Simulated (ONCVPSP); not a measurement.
**Building the ONCV potential for Pt (PBE, scalar-relativistic).**

Input for ONCVPSP 4.0.1:

```
# ATOM AND REFERENCE CONFIGURATION
# atsym  z   nc   nv     iexc    psfile
  Pt 78.00   12    2        4      upf
#
#   n    l    f
    1    0    2.00
    2    0    2.00
    2    1    6.00
    3    0    2.00
    3    1    6.00
    3    2   10.00
    4    0    2.00
    4    1    6.00
    4    2   10.00
    4    3   14.00
    5    0    2.00
    5    1    6.00
    5    2    9.00
    6    0    1.00
#
# PSEUDOPOTENTIAL AND OPTIMIZATION
# lmax
    3
#
#   l,   rc,      ep,       ncon, nbas, qcut
    0    2.25    0.00    4    7    3.10
    1    1.95    0.19    4    8    4.00
    2    1.35    0.00    4    8    6.40
    3    1.75    0.08    4    7    7.20
#
# LOCAL POTENTIAL
# lloc, lpopt,  rc(5),   dvloc0
    4    5    0.90    1.00
#
# VANDERBILT-KLEINMAN-BYLANDER PROJECTORs
# l, nproj, debl
    0    2    0.50
    1    1    2.90
    2    2    1.10
    3    2    3.10
#
# MODEL CORE CHARGE
# icmod, fcfact, rcfact
    0    0.00    0.00
#
# LOG DERIVATIVE ANALYSIS
# epsh1, epsh2, depsh
   -2.00    5.00    0.02
#
# OUTPUT GRID
# rlmax, drl
    6.00    0.01
#
# TEST CONFIGURATIONS
# ncnf
    4
# nvcnf
#   n    l    f
    2
    5    2    9.00
    6    0    0.00
#
    2
    5    2    8.00
    6    0    0.00
#
    2
    5    2    7.00
    6    0    0.00
#
    2
    5    2    9.50
    6    0    0.50
#
```

Command:

```bash
oncvpsp.x < Pt.dat > Pt.out
```

Output (shortened: citation, most of the input echo, consistency checks and plot data are left out):

```
ONCVPSP  (Optimized Norm-Conservinng Vanderbilt PSeudopotential)
scalar-relativistic version 4.0.1

#   n    l    f        energy (Ha)
    1    0    2.00    -2.8825898E+03
    2    0    2.00    -5.0638549E+02
    2    1    6.00    -4.3878888E+02
    3    0    2.00    -1.1894639E+02
    3    1    6.00    -9.9265241E+01
    3    2   10.00    -7.7944108E+01
    4    0    2.00    -2.5560096E+01
    4    1    6.00    -1.9107263E+01
    4    2   10.00    -1.1275922E+01
    4    3   14.00    -2.5752918E+00
    5    0    2.00    -3.7417935E+00
    5    1    6.00    -2.0586542E+00
    5    2    9.00    -2.2568882E-01
    6    0    1.00    -2.0797764E-01

Reference configufation results
  iterations    29
  all-electron total energy (Ha)   -1.84135155D+04

Begin loop to  construct optimized pseudo wave functions
and semi-local pseudopoentials for all angular momenta

   Wellstate for l =  0  n =  7
     eigenvalue =   0.2920
     asymptotic potential =   0.7920
     half-point radius =  6.6672

Calculating optimized projector #   1

 for l=   0

    Fraction of norm inside rc  0.290256
    Optimizing pswf for qcut=   3.10 a_B^-1,  ecut=   4.80 Ha
    Residual kinetic energy error=  5.19D-04 Ha
 ERROR pspot:  first pseudo wave function has node,          program will stop
 ERROR pspot: try changing psp parameters for this l
```

The run stopped because the optimised pseudo-wave of the first projector has a node, so the radial equation cannot be inverted for a potential.

The run took about 0.34 s on one core of a shared server CPU.
